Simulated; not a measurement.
Program: an electronic-structure code.

The input (input.yaml):

```yaml
crystal:
  lattice:
    - [0.0, 5.43, 5.43]
    - [5.43, 0.0, 5.43]
    - [5.43, 5.43, 0.0]
  atoms:
    - { symbol: Si, position: [0.00449935, -0.00523724, 0.00538232] }
    - { symbol: Si, position: [0.11905791, 0.1220609, 0.13950557] }
    - { symbol: Si, position: [-0.00281377, -0.00846531, 0.51387557] }
    - { symbol: Si, position: [0.13284051, 0.12465559, 0.61749258] }
    - { symbol: Si, position: [-0.00436265, 0.49511691, 0.01282574] }
    - { symbol: Si, position: [0.11878105, 0.6189957, 0.13874705] }
    - { symbol: Si, position: [-0.00289587, 0.49701911, 0.51313876] }
    - { symbol: Si, position: [0.12010653, 0.61964001, 0.63938896] }
    - { symbol: Si, position: [0.49499821, -0.00520197, 0.00587642] }
    - { symbol: Si, position: [0.63593726, 0.13657741, 0.09167236] }
    - { symbol: Si, position: [0.51244921, 0.01222597, 0.46288791] }
    - { symbol: Si, position: [0.62485497, 0.12463371, 0.61772256] }
    - { symbol: Si, position: [0.49455616, 0.50515575, 0.00537362] }
    - { symbol: Si, position: [0.6226148, 0.61896519, 0.13938426] }
    - { symbol: Si, position: [0.49201408, 0.49696756, 0.51375235] }
    - { symbol: Si, position: [0.62471038, 0.63276384, 0.61768484] }
    - { symbol: Cu, position: [0.38852047, 0.88954357, 0.83411483] }
total_charge: 1
basis:
  ecutwfc: 420.0
kpoints:
  mp_grid: { grid: [2, 2, 2] }
hamiltonian:
  xc: pbe
  pseudopotentials: { kind: paw, paw: { folder: soft_1 } }
scf:
  occupations: { method: fermi_dirac, width: 0.05 }
  lower_state_search: "off"
  max_iter: 88
neb:
  images: 3
  f_tol: 0.03
  initial_path: idpp
  max_iterations: 8
  optimiser: fire
  spring: 2.0
  final_atoms:
    - { symbol: Si, position: [0.00430277, -0.01473448, 0.00510026] }
    - { symbol: Si, position: [0.12691831, 0.11170173, 0.12793257] }
    - { symbol: Si, position: [-0.00745189, 0.00748161, 0.50018535] }
    - { symbol: Si, position: [0.1276261, 0.11171648, 0.63332222] }
    - { symbol: Si, position: [0.00564609, 0.4861334, 0.0058681] }
    - { symbol: Si, position: [0.12883884, 0.61169885, 0.13014521] }
    - { symbol: Si, position: [0.00570952, 0.48625762, 0.50300431] }
    - { symbol: Si, position: [0.12109077, 0.61942481, 0.63020755] }
    - { symbol: Si, position: [0.49931871, 0.00808515, -0.00726343] }
    - { symbol: Si, position: [0.63241029, 0.1115737, 0.12864534] }
    - { symbol: Si, position: [0.50004536, 0.00710562, 0.50095935] }
    - { symbol: Si, position: [0.61220292, 0.1629402, 0.61309307] }
    - { symbol: Si, position: [0.50177264, 0.4860305, 0.00654098] }
    - { symbol: Si, position: [0.62978236, 0.62035435, 0.11986508] }
    - { symbol: Si, position: [0.48944593, 0.53440409, 0.48832976] }
    - { symbol: Si, position: [0.63002149, 0.61946521, 0.63114307] }
    - { symbol: Cu, position: [6.73769196, 6.79209015, 6.73539287] }
  order_check: true
```

Command:

```bash
$ dft run input.yaml --threads 1 --pin off --max-ram 3072MiB --backend cpu --events-out ev --progress --plain --runs-dir out
```

**Question.** Does this input run?

**Answer.** The run ended with an error.

```
[...]
Error: SCF: the overlap matrix is not positive definite, so this SCF or pass stopped before solving anything: energies and bands computed with it would not be physical. With PAW pseudopotential files every eigenvalue of that matrix must be above 0; at 8 of 8 k-points the lowest is not, and the worst, at k-point 6 (counted from zero), is -2.8e-1 (as computed, with no allowance for rounding). The cause is the files, the structure or the cutoff, not the eigensolver. Where the projector spheres of …
```

The PBE path search behind this (17 atoms in its input) lasted 90 s of wall time on one thread of Arm Neoverse V2, with a peak memory of 0.7 GiB. The host was shared, and the program was a development build.
